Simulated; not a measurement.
Results of a calculation; reference values are marked as such.
Exchange energies: the exact (Fock) value of the Kohn-Sham orbitals and density-functional approximations, as 100 (|E| - |E exact|)/|E exact|, negative where the magnitude is too small. Species: Cr [Ar] 3d5 4s1; Fr+ [Rn]. Code: a radial shooting solver on a logarithmic mesh with Libxc functionals. Model: non-relativistic Kohn-Sham, LDA (Slater exchange, Perdew-Wang correlation), spin-polarised, spherical densities, point nucleus. Every spin shell is full or empty, so the densities are truly spherical. Functionals are evaluated on that one density, not self-consistently.

functional             Cr       Fr+
exact (hartree)  -47.5747  -394.159
LDA                 -6.40     -3.70
PBEsol              -2.69     -1.78
PW91                +0.29     0.00
AM05                -5.72     -3.52
G96                 +0.53     +0.43
APBE                +0.84     +0.19
r2SCAN              +0.24     -0.23
MS2                 +0.11     -0.70
TASK                -2.61     -1.78
MVS                 +0.11     +0.03

Timing: of two timed runs behind this, the shorter needed 0.25 s of wall time and the longer 0.43 s, on one thread (processor not recorded).
